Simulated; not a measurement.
Isolated molecules relaxed with PBE0-D4/def2-TZVP; ΔE leaves out vibrations. CCSD(T)/CBS adds triple-zeta CCSD(T) − MP2 to the extrapolated MP2 energy (def2 sets, frozen cores). Functionals use def2-TZVPP. B3LYP here is the variant with VWN-RPA as its local correlation; programs differ in this. For Ge outer-core shells are correlated without core-valence functions, which leaves a few kJ/mol of doubt a bond. Scalar relativity is left out up to krypton. One conformer a species, not always the lowest.

Reaction (formal exchange of groups at the Si–S bond): `Cl[SiH2][S][GeH2][Cl]` + propane → `CCC[SiH2]Cl` + `[SH][GeH2][Cl]`

| level | ΔE (kJ/mol) | difference from CCSD(T)/CBS |
| --- | --- | --- |
| PBE-D4 | 69.4 | 1.0 |
| r2SCAN-D4 | 69.1 | 0.7 |
| PBE0-D4 | 69.6 | 1.2 |
| B3LYP-D4 | 69.4 | 1.0 |
| ωB97X-V | 65.4 | -3.0 |
| ωB97M-V | 65.9 | -2.5 |
| B2PLYP | 65.6 | -2.8 |
| PBE | 65.3 | -3.1 |
| r2SCAN | 68.5 | 0.1 |
| PBE0 | 65.9 | -2.5 |
| B3LYP | 62.2 | -6.2 |
| HF/def2-TZVPP | 62.7 | -5.7 |
| MP2/def2-TZVPP | 70.7 | 2.3 |
| SCS-MP2/def2-TZVPP | 67.6 | -0.8 |
| CCSD/def2-TZVPP | 62.9 | -5.5 |
| CCSD(T)/def2-TZVPP | 64.8 | -3.6 |
| HF/def2-QZVPP | 62.0 | -6.4 |
| MP2/def2-QZVPP | 72.5 | 4.1 |
| SCS-MP2/def2-QZVPP | 69.2 | 0.8 |
| HF/CBS(def2) | 61.9 | -6.5 |
| MP2/CBS(def2) | 74.3 | 5.9 |
| CCSD/CBS(def2) | 66.6 | -1.8 |
| CCSD(T)/CBS | 68.4 | 0 |

Largest T1 diagnostic among the species: 0.010.

The D4 term adds +7.2 kJ/mol with B3LYP and +3.7 kJ/mol with PBE0; it sums over pairs of atoms, weighted by their polarisabilities, and B3LYP, whose exchange is more repulsive, gets the larger term.

CCSD(T)/CBS has its own doubt, a few kJ/mol and more with outer-core shells, so smaller differences from it don't rank the levels.

Wall times of runs on species here (6 to 14 atoms): PBE-D4/def2-TZVPP single point (4 runs), 1.9 to 14 s each on 2 to 4 threads, plus one NVIDIA H100 GPU for one of the runs; PBE0-D4/def2-TZVP vibrational analysis (2 runs), 61 s to 1.7 min each on 2 threads. They ran on AMD EPYC 7R13 or Arm Neoverse V1 (where recorded). Some hosts and some GPUs were shared, and the program was a development build.
